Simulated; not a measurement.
Species: Fm2+. Configuration: [Rn] 5f11 6d1 (not the ground configuration). All-electron calculation, Dirac Kohn-Sham, LDA (Slater exchange, Perdew-Wang correlation), spin-unpolarised, spherical densities, finite nucleus; open shells are shared between the two j in proportion to 2j + 1; Fermi nuclear charge, rms radius 5.89 fm (estimated from 0.836 A^(1/3) + 0.57 fm). Program: a radial shooting solver on a logarithmic mesh with Libxc functionals.

Normalised radial functions P(r) = r R(r) (large component), r in bohr:

r            6p3/2
0.0005034   0.0005
0.0008007   0.0011
0.001273    0.0026
0.002025    0.0059
0.003221    0.0131
0.005123    0.0281
0.008147    0.0568
0.01296     0.1035
0.02061     0.1573
0.03278     0.1650
0.05213     0.0355
0.0829     -0.1943
0.1319     -0.1474
0.2097      0.2720
0.3335      0.0925
0.5304     -0.4779
0.8436      0.1587
1.342       0.9061
2.134       0.6176
3.394       0.1440
5.397       0.0086
8.584       0.0001

6p3/2: eigenvalue -39.498 eV, 4 radial nodes at r = 0.0561, 0.157, 0.355, 0.787 bohr, <r> = 1.64 bohr, 90 % of the charge inside 2.38 bohr.

The calculation behind this took 0.23 s on one thread (processor not recorded).
